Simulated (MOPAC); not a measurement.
MOPAC input (PM7):

```
PM7 FORCE THERMO(298,298) PRECISE LET GEO-OK AUX(PRECISION=9) THREADS=1
C2H9BO3Si

C    -1.90560053 1    1.45399235 1    0.59348964 1
Si   -1.04075951 1    0.33106981 1   -0.62244533 1
C    -2.00574647 1   -1.26077176 1   -0.78634167 1
O     0.41111018 1    0.04122818 1   -0.13825849 1
B     1.65032040 1   -0.25092978 1    0.36591068 1
O     2.59439658 1    0.75333847 1    0.62145762 1
O     2.04933445 1   -1.56445955 1    0.64964389 1
H    -2.94821650 1    1.67460587 1    0.30656457 1
H    -1.38259978 1    2.42197078 1    0.69665736 1
H    -1.93070690 1    0.98668800 1    1.59641635 1
H    -1.00606697 1    0.98833612 1   -1.92558443 1
H    -2.06633063 1   -1.78020481 1    0.18796739 1
H    -1.52591051 1   -1.95251848 1   -1.50223336 1
H    -3.04016590 1   -1.09787385 1   -1.13559093 1
H     2.29521305 1    1.64322259 1    0.40548592 1
H     1.38596973 1   -2.23496911 1    0.45871272 1
```

From the output:

```
     H   16   0.009867   0.002567   0.034752   4.371918

          HEAT OF FORMATION =    -280.116396 KCALS/MOLE

          ZERO POINT ENERGY      67.348 KCAL/MOL

           NORMAL COORDINATE ANALYSIS (Total motion = 1 Angstrom)

   Root No.       1         2         3         4         5         6         7         8

                 1 A       2 A       3 A       4 A       5 A       6 A       7 A       8 A

                   9.3      41.4      50.1     115.2     128.5     204.4     229.6     278.8

           1   -0.0095    0.0050    0.0094   -0.0012    0.0013   -0.0125   -0.0280   -0.0332
           2    0.0400   -0.0319   -0.0168   -0.0001   -0.0002   -0.0612    0.0352   -0.0201
           3   -0.0324   -0.0264   -0.0807   -0.0032    0.0125   -0.0171    0.0363    0.0361
           4   -0.0097    0.0054    0.0098   -0.0013    0.0015   -0.0136   -0.0256   -0.0295
           5   -0.0062    0.0014    0.0016   -0.0024   -0.0023    0.0056   -0.0304    0.0341
           6   -0.0007   -0.0037    0.0148    0.0002    0.0001    0.0063    0.0054   -0.0293
           7    0.0351   -0.0250   -0.0097    0.0009    0.0017    0.0643   -0.0095    0.0318
           8   -0.0218    0.0113    0.0084   -0.0030   -0.0024   -0.0237   -0.0386    0.0156
           9    0.0364    0.0705   -0.0139    0.0107    0.0055   -0.0333   -0.0385    0.0275
          10   -0.0089    0.0375    0.0857   -0.0014   -0.0078   -0.0156    0.0542    0.0358
          11   -0.0001    0.0653   -0.0393    0.0050    0.0066    0.0291    0.0193   -0.0187
          12   -0.0041   -0.0288    0.0715   -0.0044   -0.0092   -0.0066    0.0089    0.0249
          13   -0.0016    0.0022   -0.0037    0.0007   -0.0011   -0.0051    0.0250    0.0091
          14   -0.0015    0.0036    0.0013    0.0017    0.0016    0.0196    0.0208   -0.0108
          15   -0.0006   -0.0088    0.0165   -0.0018   -0.0042    0.0061   -0.0034    0.0063
          16    0.0622   -0.0341   -0.0429    0.0010    0.0026   -0.0108   -0.0046    0.0118
          17   -0.0251    0.0016    0.0172    0.0012   -0.0002    0.0161    0.0244   -0.0040
          18    0.0340    0.0419   -0.0113    0.0005    0.0000    0.0314    0.0183   -0.0309
          19   -0.0581    0.0061   -0.0534    0.0023    0.0006    0.0028    0.0126   -0.0053
          20    0.0210   -0.0486    0.0239   -0.0004   -0.0010    0.0140   -0.0039   -0.0203
          21   -0.0319   -0.0421   -0.0089   -0.0020   -0.0047    0.0086   -0.0322   -0.0124
          22   -0.0108   -0.0151   -0.0405   -0.0004    0.0087   -0.0564    0.0286   -0.0049
          23    0.0353   -0.0662    0.0129    0.1916    0.0759   -0.0828    0.0575   -0.0344
          24   -0.0301   -0.0144   -0.1246   -0.1252   -0.0324   -0.0262    0.0524    0.0606
          25   -0.0350    0.0214    0.0178   -0.0128   -0.0035    0.0392   -0.0827    0.0123
          26    0.0492   -0.0393   -0.0195    0.0120    0.0048   -0.0831    0.0585   -0.0381
          27   -0.0579   -0.0641   -0.0606    0.2181    0.1036   -0.0231    0.0501    0.0692
          28    0.0178    0.0088    0.0519    0.0098   -0.0013   -0.0207   -0.0353   -0.1122
          29    0.0655   -0.0086   -0.0571   -0.1960   -0.0776   -0.0834    0.0579   -0.0429
          30   -0.0307   -0.0160   -0.1191   -0.1099   -0.0267   -0.0253    0.0518    0.0598
          31   -0.0466    0.0002   -0.0422   -0.0007    0.0053   -0.0161   -0.0488   -0.0511
          32   -0.0358   -0.0356    0.0445   -0.0061   -0.0074    0.0034   -0.0403    0.0550
          33   -0.0024   -0.0215    0.0577   -0.0020   -0.0042    0.0061    0.0086   -0.0055
          34    0.0574   -0.0235    0.0258   -0.0711    0.1798    0.0932   -0.0174    0.0802
          35    0.0037    0.0391   -0.0232    0.0318   -0.0701   -0.0308   -0.0693    0.0767
          36    0.0430    0.0862   -0.0462    0.0595   -0.1042   -0.0489   -0.0546    0.0472
          37    0.0363   -0.0256   -0.0101    0.0016    0.0001    0.0685   -0.0082    0.0353
          38   -0.0508    0.0292    0.0196   -0.0091    0.0077   -0.0950   -0.0585   -0.0438
          39    0.0474    0.0831    0.0348   -0.0793    0.2263   -0.0429   -0.0615    0.0528
          40    0.0420   -0.0441   -0.0550    0.0769   -0.1815    0.1080    0.0152    0.0461
          41   -0.0287   -0.0277    0.0324   -0.0335    0.0574    0.0262   -0.0009   -0.0061
          42    0.0436    0.0884   -0.0477    0.0609   -0.1067   -0.0499   -0.0550    0.0480
          43    0.0996   -0.0342    0.0041   -0.0018   -0.0018   -0.0177    0.0132    0.0359
          44   -0.0391    0.0332   -0.0029    0.0032    0.0023    0.0342    0.0351   -0.0362
          45    0.0547    0.0605    0.0131   -0.0004   -0.0019    0.0374    0.0386   -0.0333
          46   -0.1020    0.0269   -0.0117    0.0002    0.0008   -0.0067    0.0408    0.0284
          47    0.0376   -0.0451    0.0072    0.0007   -0.0006    0.0176   -0.0076   -0.0286
          48   -0.0561   -0.0719    0.0169   -0.0042   -0.0062    0.0045   -0.0421   -0.0152

   Root No.       9        10        11        12        13        14        15        16

                 9 A      10 A      11 A      12 A      13 A      14 A      15 A      16 A

                 327.9     358.3     381.1     440.2     506.5     597.0     693.8     705.0

           1   -0.0041   -0.0049   -0.0004    0.0031    0.0018   -0.0523    0.0851    0.0153
           2   -0.0019    0.0046   -0.0009    0.0002    0.0006    0.0011    0.0139   -0.0102
           3   -0.0127    0.0026   -0.0006   -0.0006    0.0015    0.0093    0.0053    0.0067
           4   -0.0031   -0.0043    0.0000    0.0007   -0.0021   -0.0047   -0.0292   -0.0221
           5    0.0075   -0.0044    0.0003   -0.0004    0.0011    0.0066    0.0420   -0.0140
           6    0.0569    0.0122    0.0002    0.0026    0.0027    0.0545    0.0107    0.0004
           7    0.0023    0.0013    0.0007    0.0002    0.0014    0.0166   -0.0412   -0.0061
           8    0.0068   -0.0076   -0.0001   -0.0005    0.0005    0.0509   -0.0755    0.0160
           9   -0.0091   -0.0156    0.0005   -0.0001    0.0008    0.0094    0.0053   -0.0061
          10   -0.0313    0.0624   -0.0013    0.0012   -0.0461    0.0082   -0.0025    0.0048
          11    0.0185    0.1106   -0.0006   -0.0002    0.0148   -0.0122    0.0037    0.0026
          12    0.0224   -0.0312    0.0001    0.0017   -0.0266   -0.0148    0.0047    0.0004
          13   -0.0107   -0.0337    0.0001   -0.0814    0.1631    0.0193    0.0030   -0.0001
          14    0.0244   -0.0597    0.0007    0.0311   -0.0610   -0.0302   -0.0058   -0.0001
          15    0.0233    0.0253   -0.0001   -0.0448    0.0916   -0.0597   -0.0113   -0.0001
          16    0.0444    0.0145    0.0381    0.0026   -0.0470   -0.0195   -0.0062    0.0000
          17    0.0288   -0.0540   -0.0132   -0.0001    0.0165   -0.0710   -0.0297    0.0001
          18   -0.0557   -0.0603    0.0221    0.0003   -0.0260   -0.0112   -0.0082    0.0005
          19   -0.0030   -0.0390   -0.0382    0.0032   -0.0439    0.0433    0.0180    0.0007
          20   -0.0748    0.0048    0.0143   -0.0027    0.0178    0.0388    0.0135    0.0000
          21   -0.0394    0.0679   -0.0231    0.0019   -0.0270   -0.0489   -0.0223   -0.0010
          22   -0.0622    0.0005    0.0001   -0.0050   -0.0173   -0.1152    0.0246   -0.0016
          23   -0.0093    0.0126   -0.0019    0.0007   -0.0013   -0.0072   -0.0161    0.0299
          24   -0.0390    0.0010    0.0004   -0.0054   -0.0085   -0.0224   -0.0001   -0.0251
          25    0.0057   -0.0241   -0.0014    0.0038    0.0054   -0.0399    0.1578   -0.0990
          26   -0.0071    0.0132   -0.0001   -0.0006   -0.0019   -0.0026   -0.0259    0.0372
          27   -0.0421    0.0021   -0.0013   -0.0044   -0.0127   -0.0193    0.0029   -0.0330
          28    0.0484    0.0059    0.0008    0.0105    0.0223    0.0053    0.0546    0.1308
          29   -0.0038    0.0125    0.0025   -0.0018   -0.0023   -0.0029   -0.0155    0.0407
          30   -0.0371    0.0018    0.0005   -0.0056   -0.0111   -0.0159   -0.0046   -0.0273
          31   -0.0028   -0.0150    0.0006    0.0100    0.0199   -0.0159   -0.0771    0.2817
          32    0.0130   -0.0383   -0.0002   -0.0074   -0.0102    0.0201    0.0933    0.1858
          33    0.0572   -0.0036   -0.0002   -0.0050   -0.0123    0.0627    0.0603   -0.0091
          34   -0.0137   -0.0051   -0.0046   -0.0050   -0.0099    0.0015   -0.0054    0.0822
          35   -0.0393   -0.0419   -0.0013   -0.0054   -0.0110   -0.0041   -0.0575    0.1076
          36   -0.0316   -0.0352    0.0011   -0.0017   -0.0034   -0.0164   -0.0056    0.0258
          37    0.0028    0.0026    0.0001   -0.0005   -0.0003    0.0152   -0.0279    0.0020
          38    0.0009   -0.0236    0.0025    0.0038    0.0116    0.0366   -0.1550   -0.1102
          39   -0.0358   -0.0362   -0.0045   -0.0041   -0.0064   -0.0190    0.0009    0.0307
          40    0.0237    0.0209    0.0034    0.0008    0.0005    0.0450    0.0062    0.0289
          41    0.0542    0.0297   -0.0005    0.0017    0.0050    0.1086   -0.0284   -0.0106
          42   -0.0331   -0.0347    0.0017   -0.0014   -0.0027   -0.0227   -0.0009    0.0231
          43    0.0291    0.0126   -0.3567    0.3559    0.2191   -0.0263   -0.0125   -0.0020
          44   -0.0390   -0.1391    0.1332   -0.1314   -0.0817    0.0390    0.0176   -0.0028
          45   -0.1159   -0.1242   -0.1957    0.1950    0.1211    0.0692    0.0250   -0.0041
          46    0.0328   -0.0759    0.3750    0.3349    0.2060   -0.0285   -0.0125   -0.0036
          47   -0.0613   -0.0014   -0.1442   -0.1297   -0.0782    0.0381    0.0139    0.0008
          48   -0.1433    0.1481    0.2102    0.1883    0.1145    0.0710    0.0276    0.0045

   Root No.      17        18        19        20        21        22        23        24

                17 A      18 A      19 A      20 A      21 A      22 A      23 A      24 A

                 728.4     765.6     815.9     845.0     853.6     864.9     877.9     980.0

           1    0.0876   -0.0068   -0.0117    0.0014    0.0093    0.0059    0.0070    0.0011
           2   -0.0149   -0.0061   -0.0168    0.0066    0.0206   -0.0162   -0.0308   -0.0002
           3   -0.0060   -0.0092   -0.0247   -0.0140   -0.0140   -0.0252    0.0198   -0.0011
           4   -0.0465    0.0141    0.0134   -0.0042   -0.0174   -0.0076   -0.0099   -0.0027
           5   -0.0346   -0.0189    0.0088   -0.0021   -0.0126    0.0103    0.0147    0.0039
           6   -0.0004   -0.0002   -0.0003    0.0007   -0.0005    0.0146   -0.0127    0.0060
           7    0.0158    0.0069   -0.0195    0.0051    0.0232    0.0136    0.0262   -0.0000
           8    0.0880    0.0014   -0.0052   -0.0008    0.0015   -0.0107   -0.0171   -0.0013
           9    0.0055   -0.0118    0.0256    0.0102    0.0160   -0.0243    0.0193   -0.0003
          10   -0.0038   -0.0108   -0.0047   -0.0023    0.0035   -0.0056    0.0011    0.0057
          11   -0.0023    0.0140   -0.0024   -0.0035    0.0028    0.0086   -0.0017   -0.0084
          12   -0.0004   -0.0085   -0.0008    0.0026   -0.0010    0.0148    0.0027   -0.0144
          13   -0.0000   -0.0002    0.0020   -0.0137    0.0044   -0.0020   -0.0026    0.0110
          14    0.0006   -0.0025    0.0024   -0.0229    0.0082    0.0065   -0.0014   -0.0135
          15   -0.0003   -0.0039   -0.0007    0.0090   -0.0034    0.0094    0.0005   -0.0264
          16   -0.0001   -0.0005   -0.0001   -0.0016    0.0004   -0.0024    0.0002    0.0258
          17    0.0012    0.0034   -0.0044    0.0290   -0.0095   -0.0180    0.0011    0.0375
          18    0.0009    0.0017   -0.0038    0.0222   -0.0067   -0.0082    0.0010   -0.0216
          19   -0.0001    0.0006   -0.0031    0.0190   -0.0060    0.0085    0.0022   -0.0218
          20   -0.0007   -0.0001    0.0006   -0.0001   -0.0001    0.0051    0.0003   -0.0458
          21   -0.0003   -0.0021    0.0053   -0.0336    0.0110   -0.0118   -0.0025    0.0076
          22    0.1716    0.0856    0.1677    0.0434    0.0019    0.1678    0.0047    0.0047
          23    0.0176    0.0094    0.0314   -0.0045   -0.0228    0.0251    0.0290    0.0001
          24    0.0320    0.0308    0.0447    0.0178    0.0123    0.0424   -0.0183    0.0020
          25    0.0116   -0.0365   -0.1078    0.0387    0.1208   -0.0850   -0.1735   -0.0025
          26    0.0098    0.0101    0.0311   -0.0101   -0.0322    0.0253    0.0486    0.0011
```
